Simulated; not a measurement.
Values are calculated unless marked as measured or tabulated.
Level of theory: scalar-relativistic Kohn-Sham, LDA (Slater exchange, Perdew-Wang correlation), spin-polarised, spherical densities, finite nucleus; open shells are filled with parallel spins first; Fermi nuclear charge, rms radius of each element as measured or else 0.836 A^(1/3) + 0.57 fm (a radial shooting solver on a logarithmic mesh with Libxc functionals). Response by self-consistent Sternheimer equations with the Hartree and adiabatic LDA kernel, the relativistic mass of each level held fixed and spin-orbit coupling left out. For heavy and open-shell atoms this level of theory can miss by tens of per cent. Estimate the static dipole polarisabilities of Sr ([Kr] 5s2) and Al ([Ne] 3s2 3p1) and the C6 coefficients of the three pairs.

Answer. alpha = 178.4 and 65.84 bohr^3; C6 = 2755 (Sr-Sr), 1234 (Sr-Al), 578.9 (Al-Al) hartree bohr^6.

Timing: of two timed runs behind this, the shorter took 0.42 s of wall time and the longer 0.9 s, on one thread (processor not recorded).
